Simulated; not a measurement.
A set of 12 reactions (hydrogenolysis), with CCSD(T)/CBS values in kJ/mol:

```
                                                                                                                                                                                                    reaction     ΔE
                                                                                                                                                         `C[O][Al]([SH])[SH]` + H₂ → `[SH][AlH][SH]` + CH₃OH  112.5
                                                                                                                                                            `O[SiH2][SiH](F)S` + H₂ → `O[SiH2][SiH2]S` + H–F  108.5
                                                                                                                                                                         `BN[SiH2]O` + H₂ → `BN[SiH3]` + H₂O   85.9
                                                                                                                                                                    `[SiH3]B(Cl)Cl` + H₂ → `[SiH3]BCl` + HCl   72.7
                                                                                                                                                              `C=CC[SiH](OC)OC` + H₂ → `CO[SiH2]OC` + `C=CC`  -15.5
                                                                                                                                                                         `B[AsH]CO` + H₂ → `B[AsH2]` + CH₃OH  -52.7
                                                                                                                                                                               `CNB(C)C` + H₂ → `CBNC` + CH₄  -29.5
                                                                                                                                                                    `NB1O[SiH]1F` + H₂ → `NB1O[SiH2]1` + H–F  121.2
`C[O][Ti]12345678([Cl])([C@@H]9[C@H]1[C@H]2[C@@]3(C)[C@@H]94)[C@@H]1[C@H]5[C@H]6[C@@]7(C)[C@@H]18` + H₂ → `C[C@@]12[C@H]3[C@H]4[C@H]5[C@@H]1[TiH]45321678([Cl])[C@@H]2[C@H]1[C@H]6[C@@]7(C)[C@@H]28` + CH₃OH   59.4
                                                                                                                                                 `C[CH2][Al]([CH3])[OH]` + H₂ → `[CH3][Al]([CH3])[OH]` + CH₄  -86.1
                                                                                                                                                                             `CCB(S)S` + H₂ → `CB(S)S` + CH₄  -77.7
                                                                                                                                                                 `CO[Si](F)(S)Cl` + H₂ → `CO[SiH](F)S` + HCl   87.2
```

Computed with an electronic-structure code on PBE0-D4/def2-TZVP structures; ΔE is electronic, products minus reactants. CBS: MP2 limit from def2 TZ/QZ plus the TZ coupled-cluster correction, frozen cores. This one scheme is used for every species. Functionals use def2-TZVPP. For As, Ti outer-core shells are correlated without core-valence functions, which leaves a few kJ/mol of doubt a bond. Scalar relativity is left out up to krypton. Each species was taken in one conformer, which may not be the lowest.

(1) Give the mean, mean absolute and largest difference (level minus CCSD(T)/CBS, kJ/mol) for: PBE-D4, r2SCAN-D4, PBE0-D4, B2PLYP, PBE, MP2/def2-TZVPP, SCS-MP2/def2-TZVPP, CCSD/def2-TZVPP, CCSD(T)/def2-TZVPP, HF/def2-QZVPP, MP2/def2-QZVPP, HF/CBS(def2), MP2/CBS(def2), CCSD/CBS(def2). (Best estimate.)

The largest T1 diagnostic in the set is 0.018, for `C[O][Ti]12345678([Cl])([C@@H]9[C@H]1[C@H]2[C@@]3(C)[C@@H]94)[C@@H]1[C@H]5[C@H]6[C@@]7(C)[C@@H]18` (customary mark 0.02).

CCSD(T)/CBS is a level of theory with its own doubt, and the functionals carry their triple-zeta basis error, so these figures describe this set and don't rank the functionals.

## Answers

(1) The calculation gave: 
| level | mean | mean absolute | largest |
| --- | --- | --- | --- |
| PBE-D4 | 1.4 | 4.6 | 13.6 |
| r2SCAN-D4 | 5.0 | 6.1 | 19.3 |
| PBE0-D4 | -2.7 | 3.3 | -8.2 |
| B2PLYP | -2.9 | 5.3 | -10.5 |
| PBE | -4.9 | 5.4 | -13.3 |
| MP2/def2-TZVPP | 4.3 | 4.3 | 8.1 |
| SCS-MP2/def2-TZVPP | -0.6 | 2.8 | -6.2 |
| CCSD/def2-TZVPP | -6.3 | 6.3 | -15.6 |
| CCSD(T)/def2-TZVPP | -1.1 | 1.9 | -5.6 |
| HF/def2-QZVPP | -18.1 | 19.3 | -34.3 |
| MP2/def2-QZVPP | 5.1 | 5.3 | 9.5 |
| HF/CBS(def2) | -18.1 | 19.3 | -34.5 |
| MP2/CBS(def2) | 5.5 | 5.9 | 10.9 |
| CCSD/CBS(def2) | -5.1 | 5.1 | -20.1 |

Wall times of runs on species here (2 to 33 atoms): PBE-D4/def2-TZVPP single point (31 runs), 0.1 to 7.5 s each on 2 to 11 threads, plus one NVIDIA H100 GPU for 4 of the runs; PBE0-D4/def2-TZVPP single point (31 runs), 0.05 to 9.5 s each on 2 to 11 threads, plus one NVIDIA H100 GPU for 4 of the runs; CCSD(T)/def2-QZVPP single point (9 runs), 0.15 to 87 s each on 2 threads, plus one NVIDIA H100 GPU for 3 of the runs; MP2/def2-QZVPP single point (22 runs), 3.2 to 44 s each on 2 to 11 threads, plus one NVIDIA H100 GPU for 5 of the runs; CCSD(T)/def2-TZVPP single point (31 runs), 0.1 s to 24 min each on 2 to 11 threads, plus one NVIDIA H100 GPU for 7 of the runs; PBE0-D4/def2-TZVP vibrational analysis (24 runs), 0.15 s to 4.7 min each on 2 to 4 threads. They ran on various AMD EPYC, Arm Neoverse and Intel Xeon processors (where recorded). Some hosts and some GPUs were shared with other jobs. The program was a development build.
